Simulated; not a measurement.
Gas-phase electronic energies from the program, PBE0-D4/def2-TZVP geometries. CCSD(T)/CBS is the MP2 limit (def2-TZVPP, def2-QZVPP) plus CCSD(T) − MP2 in def2-TZVPP, frozen cores. This one scheme is used for every species. DFT in def2-TZVPP. HSE06 is defined as in plane-wave codes. Each species was taken in one conformer, which may not be the lowest.

Reaction (β-hydride elimination): `CCBO` → `BO` + `C=C`

`CCBO`:

```xyz
11

C     0.902   -0.785    0.815
C     0.097    0.416    0.321
B    -0.994    0.064   -0.751
O    -1.273    0.848   -1.820
H     1.495   -1.226    0.009
H     1.590   -0.512    1.618
H     0.241   -1.569    1.194
H     0.770    1.210   -0.030
H    -0.448    0.851    1.172
H    -1.667   -0.927   -0.657
H    -0.714    1.629   -1.871
```

`BO`:

```xyz
5

B     0.310   -0.151    0.241
O    -0.556    0.773   -0.220
H     1.051    0.193    1.116
H     0.323   -1.262   -0.216
H    -1.127    0.446   -0.920
```

`C=C`:

```xyz
6

C    -0.020    0.651   -0.118
C     0.020   -0.651    0.118
H    -0.144    1.371    0.684
H     0.069    1.050   -1.122
H     0.144   -1.371   -0.684
H    -0.069   -1.050    1.122
```

```json
{"level": "LDA (SPW92)", "ΔE (kJ/mol)": "193.4", "difference from CCSD(T)/CBS": "48.7"}
{"level": "CAM-B3LYP-D4", "ΔE (kJ/mol)": "148.5", "difference from CCSD(T)/CBS": "3.8"}
{"level": "B2PLYP", "ΔE (kJ/mol)": "137.0", "difference from CCSD(T)/CBS": "-7.7"}
{"level": "r2SCAN0", "ΔE (kJ/mol)": "162.9", "difference from CCSD(T)/CBS": "18.2"}
{"level": "HSE06", "ΔE (kJ/mol)": "160.0", "difference from CCSD(T)/CBS": "15.3"}
{"level": "BHLYP", "ΔE (kJ/mol)": "140.4", "difference from CCSD(T)/CBS": "-4.3"}
{"level": "RPA@PBE/def2-TZVPP", "ΔE (kJ/mol)": "134.0", "difference from CCSD(T)/CBS": "-10.7"}
{"level": "HF/def2-TZVPP", "ΔE (kJ/mol)": "118.7", "difference from CCSD(T)/CBS": "-26.0"}
{"level": "CCSD/def2-TZVPP", "ΔE (kJ/mol)": "142.8", "difference from CCSD(T)/CBS": "-1.9"}
{"level": "CCSD/CBS(def2)", "ΔE (kJ/mol)": "144.4", "difference from CCSD(T)/CBS": "-0.3"}
{"level": "CCSD(T)/CBS", "ΔE (kJ/mol)": "144.7", "difference from CCSD(T)/CBS": "0"}
```

Largest T1 diagnostic among the species: 0.014.

The D4 term adds +10.3 kJ/mol with B3LYP and +5.6 kJ/mol with PBE0; it sums over pairs of atoms, weighted by their polarisabilities, and B3LYP, whose exchange is more repulsive, gets the larger term. From BLYP to BHLYP (50 % exact exchange), in def2-TZVPP and without D4, ΔE moves by +26.6 kJ/mol. Leaving LDA and LC-ωPBE aside and taking each functional with its dispersion term where it has one, the values, not all of them listed here, spread over 37.7 kJ/mol, from BLYP-D4 to PBE-QIDH. LDA lies +43.8 kJ/mol from PBE without D4.

B3LYP here is the variant with VWN-RPA as its local correlation; programs differ in this.

CCSD(T)/CBS has its own doubt, a few kJ/mol and more with outer-core shells, so smaller differences from it don't rank the levels.

Wall times of runs on species here (5 to 11 atoms): BLYP-D4/def2-TZVPP single point (3 runs), 0.5 to 4.3 s each; PBE0-D4/def2-TZVPP single point (3 runs), 0.5 to 5.5 s each; B3LYP-D4/def2-TZVPP single point (3 runs), 0.85 to 9.5 s each; CCSD(T)/def2-TZVPP single point (3 runs), 2.5 s to 2 min each; PBE0-D4/def2-TZVP vibrational analysis (3 runs), 12 s to 4 min each; MP2/def2-QZVPP single point, 40 s. They ran on 2 threads of AMD EPYC 7R13 (where recorded). Some hosts were shared with other jobs. The program was a development build.
